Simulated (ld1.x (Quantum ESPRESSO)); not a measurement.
## LDA (PZ) PAW dataset for nickel, scalar-relativistic all-electron reference.

Input for ld1.x (Quantum ESPRESSO) 7.5:

```
&input
   title='Ni', zed=28., rel=1, dft='PZ', iswitch=3,
   config='[Ar] 3d8 4s2 4p0',
   nld=3, rlderiv=2.30, eminld=-7.0, emaxld=5.0, deld=0.02
 /
 &inputp
   pseudotype=3, lpaw=.true., tm=.true., lloc=-1, rcloc=1.75,
   nlcc=.true., new_core_ps=.true.,
   which_augfun='PSQ', rmatch_augfun_nc=.true.,
   file_pseudopw='Ni.UPF', file_wfcaegen='ae.wfc', file_wfcncgen='nc.wfc', file_beta='beta', file_chi='chi', file_wfcusgen='us.wfc'
 /
6
4S  1  0   2.00   0.00  1.65  2.10  0.0
4S  1  0   0.00   3.80  1.65  2.10  0.0
3P  2  1   6.00   0.00  1.10  1.55  0.0
4P  3  1   0.00   0.00  1.10  1.55  0.0
3D  3  2   8.00   0.00  0.85  1.10  0.0
3D  3  2   0.00   0.75  0.85  1.10  0.0
 &test
   configts(1)='3p6 3d8 4s2 4p0'
 /
```

Command:

```bash
ld1.x < Ni.in > Ni.out
```

Output (shortened: banner, matrices, multipoles, cross overlaps and the repeated all-electron block are left out):

```
Program LD1 v.7.5
     --------------------------- All-electron run ----------------------------

     Ni
     scalar relativistic calculation

     atomic number is 28.00
     dft =PZ   lsd =0 sic =0 latt =0  beta=0.20 tr2=1.0E-14
     Exchange-correlation= PZ
                           (   1   1   0   0   0   0   0)
     mesh =1195 r(mesh) =  98.77016 a.u. xmin = -7.00 dx = 0.01250
     1 Ry =  13.60569312 eV, c = 137.03599908

     n l     nl                  e(Ry)          e(Ha)          e(eV)
     1 0     1S 1( 2.00)      -602.3315      -301.1658     -8195.1378
     2 0     2S 1( 2.00)       -72.0170       -36.0085      -979.8406
     2 1     2P 1( 6.00)       -62.0451       -31.0226      -844.1671
     3 0     3S 1( 2.00)        -8.1215        -4.0607      -110.4982
     3 1     3P 1( 6.00)        -5.2373        -2.6186       -71.2568
     3 2     3D 1( 8.00)        -0.6716        -0.3358        -9.1379
     4 0     4S 1( 2.00)        -0.4311        -0.2156        -5.8660
     4 1     4P 1( 0.00)        -0.0986        -0.0493        -1.3419

     final scf error:  8.1E-15 reached in  33 iterations

     Etot =   -3036.111944 Ry,   -1518.055972 Ha,  -41308.407400 eV

     Ekin =    3076.963985 Ry,    1538.481993 Ha,   41864.227733 eV
     Encl =   -7292.256356 Ry,   -3646.128178 Ha,  -99216.202148 eV
     Eh   =    1300.582333 Ry,     650.291167 Ha,   17695.324110 eV
     Exc  =    -121.401907 Ry,     -60.700954 Ha,   -1651.757096 eV

     normalization and overlap integrals

     s(1S/1S) =  1.000000  <r> =   0.0542  <r2> =    0.0039  r(max) =   0.0353
     s(2S/2S) =  1.000000  <r> =   0.2454  <r2> =    0.0711  r(max) =   0.2055
     s(2P/2P) =  1.000000  <r> =   0.2155  <r2> =    0.0570  r(max) =   0.1641
     s(3S/3S) =  1.000000  <r> =   0.7415  <r2> =    0.6357  r(max) =   0.6410
     s(3P/3P) =  1.000000  <r> =   0.7794  <r2> =    0.7184  r(max) =   0.6491
     s(3D/3D) =  1.000000  <r> =   1.0112  <r2> =    1.3888  r(max) =   0.6252
     s(4S/4S) =  1.000000  <r> =   2.7825  <r2> =    9.0536  r(max) =   2.2096
     s(4P/4P) =  1.000000  <r> =   4.2142  <r2> =   21.5588  r(max) =   3.1355

     ------------------------ End of All-electron run ------------------------

     --------------------- Generating PAW atomic setup --------------------

      Generating local potential from pseudized AE potential:
      Matching radius rcloc =   1.7500

      Local pseudo, rcloc= 1.764 Estimated cut-off energy=     7.92 Ry

      Computing core charge for nlcc:

       r > 0.35 : true rho core
      Core charge pseudized with two Bessel functions
      Integrated core pseudo-charge :   9.16
      Wfc-us  4S rcutus= 2.102  Estimated cut-off energy=     9.89 Ry
      Wfc-us  4S rcutus= 2.102  Estimated cut-off energy=    19.39 Ry
      Wfc-us  3P rcutus= 1.557  Estimated cut-off energy=    35.75 Ry
      Wfc-us  4P rcutus= 1.557  Estimated cut-off energy=    67.89 Ry
      Wfc-us  3D rcutus= 1.097  Estimated cut-off energy=    95.22 Ry
      Wfc-us  3D rcutus= 1.097  Estimated cut-off energy=   104.51 Ry

     Required augmentation: PSQ   radius:    2.100000

     Q pseudized with Bessel functions
     Expected ecutrho=     566.3666 due to l1=  2   l2=  2

     Estimated PAW energy = -343.565271 Ryd

     ------------------- End of pseudopotential generation -------------------

     Computing logarithmic derivative in   2.30842
     Computing logarithmic derivative in   2.30842
     Computing the partial wave expansion
     R is outside the sphere for l=    0 j= 0.00
     R is outside the sphere for l=    0 j= 0.00
     R is outside the sphere for l=    1 j= 0.00
     R is outside the sphere for l=    1 j= 0.00
     R is outside the sphere for l=    2 j= 0.00
     R is outside the sphere for l=    2 j= 0.00

     ---------------------- Testing the pseudopotential ----------------------

     Ni
     scalar relativistic calculation

     atomic number is 28.00   valence charge is 16.00
     dft = SLA  PZ   NOGX NOGC   lsd =0 sic =0 latt =0  beta=0.20 tr2=1.0E-14
     mesh =1195 r(mesh) =  98.77016 xmin = -7.00 dx = 0.01250

     n l     nl             e AE (Ry)        e PS (Ry)    De AE-PS (Ry)
     2 1     3P   1( 6.00)       -5.23728       -5.23728        0.00000
     3 2     3D   1( 8.00)       -0.67162       -0.67163        0.00000
     1 0     4S   1( 2.00)       -0.43115       -0.43115        0.00000
     3 1     4P   1( 0.00)       -0.09863       -0.09863       -0.00000

     eps = 7.3E-15  iter =  4

     Etot =   -3036.111944 Ry,   -1518.055972 Ha,  -41308.407400 eV
     Etotps =  -343.565279 Ry,    -171.782640 Ha,   -4674.443758 eV

     Ekin =     317.584128 Ry,     158.792064 Ha,    4320.952186 eV
     Encl =    -765.600994 Ry,    -382.800497 Ha,  -10416.532177 eV
     Ehrt =     225.853490 Ry,     112.926745 Ha,    3072.893270 eV
     Ecxc =    -121.401903 Ry,     -60.700952 Ha,   -1651.757037 eV
     (Ecc =     -41.729840 Ry,     -20.864920 Ha,    -567.763400 eV)

     ---------------------- End of pseudopotential test ----------------------
```

Generation and configuration tests took about 2.3 s on one core of a shared server CPU.

Transferability test of the new file with ld1.x, input:

```
&input
   title='Ni', zed=28., rel=1, dft='PZ', iswitch=2,
   config='[Ar] 3d8 4s2 4p0'
 /
 &test
   file_pseudo='Ni.UPF', nconf=10,
   configts(1)='3p6 3d8 4s2 4p0',
   configts(2)='3p6 3d8 4s1 4p0',
   configts(3)='3p6 3d8 4s0 4p0',
   configts(4)='3p6 3d7 4s0 4p0',
   configts(5)='3p6 3d9 4s1 4p0',
   configts(6)='3p6 3d7 4s2 4p1',
   configts(7)='3p6 3d8 4s0 4p1',
   configts(8)='3p6 3d8 4s0 4p2',
   configts(9)='3p6 3d8 4s2 4p0', lsdts(9)=1,
   configts(10)='3p6 3d8 4s1 4p0', lsdts(10)=1
 /
```

```bash
ld1.x < Ni.test.in > Ni.test.out
```

Pseudopotential blocks of its output, shortened (energy terms left out):

```
     ---------------------- Testing the pseudopotential ----------------------

     n l     nl             e AE (Ry)        e PS (Ry)    De AE-PS (Ry)
     2 1     3P   1( 6.00)       -5.23728       -5.23728        0.00000
     3 2     3D   1( 8.00)       -0.67162       -0.67163        0.00000
     1 0     4S   1( 2.00)       -0.43115       -0.43115        0.00000
     3 1     4P   1( 0.00)       -0.09863       -0.09863       -0.00000

     eps = 7.3E-15  iter =  4

     Etot =   -3036.111944 Ry,   -1518.055972 Ha,  -41308.407400 eV
     Etotps =  -343.565279 Ry,    -171.782640 Ha,   -4674.443758 eV

     ---------------------- End of pseudopotential test ----------------------

          ---------------------- Testing the pseudopotential ----------------------

     n l     nl             e AE (Ry)        e PS (Ry)    De AE-PS (Ry)
     2 1     3P   1( 6.00)       -5.91349       -5.91316       -0.00032
     3 2     3D   1( 8.00)       -1.34216       -1.34189       -0.00027
     1 0     4S   1( 1.00)       -0.99315       -0.99320        0.00005
     3 1     4P   1( 0.00)       -0.57324       -0.57309       -0.00015

     eps = 6.1E-16  iter = 10

     Etot =   -3035.406302 Ry,   -1517.703151 Ha,  -41298.806649 eV
     Etotps =  -342.859545 Ry,    -171.429773 Ha,   -4664.841758 eV
     dEtot_ae =       0.705642 Ry
     dEtot_ps =       0.705734 Ry,   Delta E=      -0.000092 Ry

     ---------------------- End of pseudopotential test ----------------------

          ---------------------- Testing the pseudopotential ----------------------

     n l     nl             e AE (Ry)        e PS (Ry)    De AE-PS (Ry)
     2 1     3P   1( 6.00)       -6.69209       -6.69140       -0.00069
     3 2     3D   1( 8.00)       -2.10990       -2.10931       -0.00059
     1 0     4S   1( 0.00)       -1.60533       -1.60560        0.00027
     3 1     4P   1( 0.00)       -1.10670       -1.10644       -0.00026

     eps = 7.5E-15  iter =  8

     Etot =   -3034.108361 Ry,   -1517.054180 Ha,  -41281.147256 eV
     Etotps =  -341.561349 Ry,    -170.780675 Ha,   -4647.178901 eV
     dEtot_ae =       2.003584 Ry
     dEtot_ps =       2.003930 Ry,   Delta E=      -0.000346 Ry

     ---------------------- End of pseudopotential test ----------------------
```

The test run then stopped with an error in new_paw_hamiltonian: “negative rho”.
